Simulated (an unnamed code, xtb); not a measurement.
# Isomers of C4H6O3 in order of energy

7 gas-phase structures of C4H6O3, from a drawn sample of its isomers (lower ones may exist). Each was relaxed with GFN2-xTB; where two conformers were screened, the lower at r2SCAN-D4/def2-SVP is listed:

A. `C[C@H](C=O)OC=O`, a singlet
B. `C=C(OC)C(=O)O`, a singlet
C. `C[C@@H]1OCC(=O)O1`, a singlet
D. `CC(=O)OC(C)=O`, a singlet
E. `C[C@@H]1COC(=O)O1`, a singlet
F. `CO[C@@H]1CC(=O)O1`, a singlet
G. `O=C1C[C@H](CO)O1`, a singlet

Q: Estimate their order in r2SCAN-D4/def2-SVP energy at these geometries, lowest first.

A: Calculated order at r2SCAN-D4/def2-SVP: D (0.0), E (3.2), C (11.7), A (21.6), B (25.0), G (26.4), F (27.7) kcal/mol.

Energies above the lowest of each column, in kcal/mol; the last columns are at B3LYP-D3(BJ)/def2-SVP geometries and were run for some of them only (a dash: not run or not comparable):

```
structure  GFN2-xTB  HF/STO-3G  r2SCAN-D4/def2-SVP  B3LYP-D3(BJ)/def2-SVP  CCSD(T)/def2-SVP + ΔMP2/def2-TZVPP
        D      17.0       25.9                 0.0                    0.0                                 0.0
        E       0.0        0.0                 3.2                    4.8                                 2.8
        C      14.5        7.9                11.7                   13.0                                10.6
        A      41.5       49.3                21.6                   20.4                                18.5
        B      39.9       60.8                25.0                   24.7                                23.7
        G      34.8       37.2                26.4                   27.4                                21.8
        F      32.6       29.6                27.7                      –                                   –
```

CCSD(T)/def2-SVP + ΔMP2/def2-TZVPP puts D lowest of those it was run on; GFN2-xTB picks E, HF/STO-3G picks E. CCSD(T)/def2-SVP + ΔMP2/def2-TZVPP orders those it was run on as D (0.0), E (2.8), C (10.6), A (18.5), G (21.8), B (23.7) kcal/mol. Some further structures that were screened fall inside this span and aren't listed. Flexible structures stand in one conformer each, not always the lowest. Frequencies (GFN2-xTB) were run for A, B, C, D, E, G alone. The ΔMP2 step shifts differences by up to 6.0 kcal/mol, which makes them less sure. ΔMP2 is the change of the MP2 energy from the smaller to the larger basis.

Over these structures GFN2-xTB departs from r2SCAN-D4/def2-SVP by 6.9 kcal/mol on average once a common shift is removed. The r2SCAN-D4/def2-SVP energy: about 1.8 s on a shared host (unnamed code).

Hardware for the timed runs behind this: 4 threads of Arm Neoverse V1. The machines were shared, and the unnamed code was a development build.
